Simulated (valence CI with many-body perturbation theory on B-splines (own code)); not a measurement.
# Ra⁷⁺: what the settings do

Calculated by valence CI with perturbative core correlation (CI+MBPT): three valence electrons over a frozen Dirac-Fock core [Xe] 4f14 5d10, radial functions for each j: 6 s, 6 p, 5 d, 3 f, 1 g, with the one-electron correlation potential Σ1, the two-electron term Σ2, the three-electron term Σ3, Breit, model QED; selected CI, second order for the rest, scaled by the run's own slope (own B-spline code, finite nucleus).

No measured levels were compared; by estimate levels hold to about 250 cm⁻¹ or 0.2 % of their energy and the worst to 1 %, as in measured heavy ions of charge 2 to 7; those with d or f electrons hold less well.

The reference run has the lowest level (6s^2 6p1/2) J=1/2 and an ionisation energy of 97.3425 eV. Its largest variational space holds 3491 state functions.

Levels are named by their leading jj configuration (3d3/2^4 stands for four electrons in 3d with j = 3/2), which in mixed levels can hold well under half, so a name can repeat and another be missing. Letters in brackets count levels of one name in rising energy.

Changed runs:
A. scale of Σ1 1 → 0; box radius (bohr) 13.131 → 9.47
B. size limit of the variational space 10000 → 1500
C. natural orbitals for correlation on → off
D. start configuration 6s2 6p1 → 6s2 7p1 (bad on purpose)

Excitation energies of the reference run in cm⁻¹, and shifts in cm⁻¹:

| Level | Reference | A | B | C |
| --- | --- | --- | --- | --- |
| (6s^2 6p3/2) J=3/2 | 64503 | -2440 | -0.1 | -71 |
| (6s 6p1/2^2) J=1/2 | 128519 | -2239 | 0 | -215 |
| (6s 6p1/2 6p3/2) J=3/2 [a] | 175810 | -4341 | +0.2 | -579 |
| (6s 6p1/2 6p3/2) J=5/2 | 187900 | -4578 | +0.1 | -275 |
| (5f5/2 6s^2) J=5/2 | 196660 | -2372 | -0.3 | +669 |
| (5f7/2 6s^2) J=7/2 | 199840 | -3125 | -0.2 | +635 |
| (6s 6p1/2 6p3/2) J=3/2 [b] | 203948 | -4872 | -0.1 | +75 |
| (6s 6p1/2 6p3/2) J=1/2 | 210996 | -4518 | 0 | +379 |
| (6s 6p3/2^2) J=5/2 | 245073 | -7288 | +0.2 | -364 |
| (6s^2 6d3/2) J=3/2 | 254187 | -8275 | -0.4 | +97 |
| (6s^2 6d5/2) J=5/2 | 269511 | -8444 | -0.5 | +152 |
| (6s 6p3/2^2) J=1/2 | 277948 | -7062 | 0 | +642 |
| Ionisation energy (eV) | 97.3425 | -1.9410 | 0 | -0.0566 |

Run D: It gave no result: the start configuration must fill the lowest shells above the core. The program said: "7p is not the lowest shell of its kind above the core".

Timing: 4 of the runs behind this took 49 to 52 s of wall time each, on one thread of Intel Xeon 6975P-C (Granite Rapids). The hosts were shared with other jobs, which can slow a run.
